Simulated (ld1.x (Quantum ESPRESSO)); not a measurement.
The numbers below are computed, except where a source is named.
Pseudopotentials across the periodic table

Generated with ld1.x 7.5 (TM, RRKJ, ultrasoft, PAW), atompaw 4.2 or ONCVPSP 4.0.1. The cutoff is in Ry: for ld1.x and atompaw files where the sum of valence levels is converged to 10 mRy in a Bessel basis, for ONCV files where the hardest occupied wave has 1 mHa per electron of residual kinetic energy. The error is the largest all-electron minus pseudo excitation energy over each file’s own four to seven test configurations (ionisations up to +4, promotions, holes and added fractions of an electron), all of which were solved. The labels leave out finer settings (local radius, basis sizes, second energies), which also bear on the numbers. Spin-polarised tests are not counted. The rows are a selection from randomly drawn settings: files with unsolved tests, undetermined cutoffs or missed reference levels are left out.

A true bound ghost makes a file unfit for plane-wave use even where its test errors are small: the radial tests pick states by their node count and pass the ghost by.

| element | potential | cutoff (Ry) | largest error (meV) | bound ghosts |
| --- | --- | --- | --- | --- |
| Li | TM, PBE, scalar-relativistic, rc 2.65/4.20/4.25 (spd), local d, core correction no, reference 2s0 2p1 | 6 | -3.0 | none |
| F | TM semilocal, PW91, non-relativistic, rc 0.60/1.90/2.00 (spd), local s, core correction no, reference 2s1.5 2p5.5 | 160 | +7850 | none |
| Al | PAW, LDA (PZ), scalar-relativistic, rc 2.30/2.25 (sp), local smoothed, core correction yes, reference 3s2 3p1 | 6 | -25 | none |
| P | ultrasoft, PBEsol, scalar-relativistic, rc 1.40/1.40/1.20 (spd), local smoothed, core correction yes, reference 3s2 3p3 | 18 | -2.7 | none |
| Cl | TM, PBE, non-relativistic, rc 0.95/1.35 (sp), local p, core correction yes, reference 3s2 3p5 | 120 | +246 | none |
| Cl | PAW, PBE, scalar-relativistic, rc 1.40/1.25 (sp), local smoothed, core correction yes, reference 3s2 3p5 | 18 | -80 | none |
| Mn | TM, PBE, scalar-relativistic, rc 1.70/1.15/1.65 (spd), local d, core correction yes, reference 3p6 3d5 4s2 4p0 | 90 | -335 | s |
| Ga | TM, PBEsol, scalar-relativistic, rc 1.55/2.65 (sp), local s, core correction yes, reference 4s1.75 4p1.25 | 21 | -166 | none |
| Sn | PAW, LDA (PZ), scalar-relativistic, rc 2.05/2.30/1.90 (spd), local smoothed, core correction yes, reference 4d10 5s2 5p2 | 35 | -92 | none |

(1) Fill in the row for Fm: TM semilocal, PBE, scalar-relativistic, rc 2.95/4.10/3.75/4.40 (spdf), local f, core correction no, reference 6d1 7s1 7p0.

Results:

(1) cutoff 10 Ry, largest error +178 meV, bound ghosts: none.

Cost: 10 timed runs behind this took 0.5 to 3.1 s of wall time each (median 1.4 s), on one thread (processor not recorded).
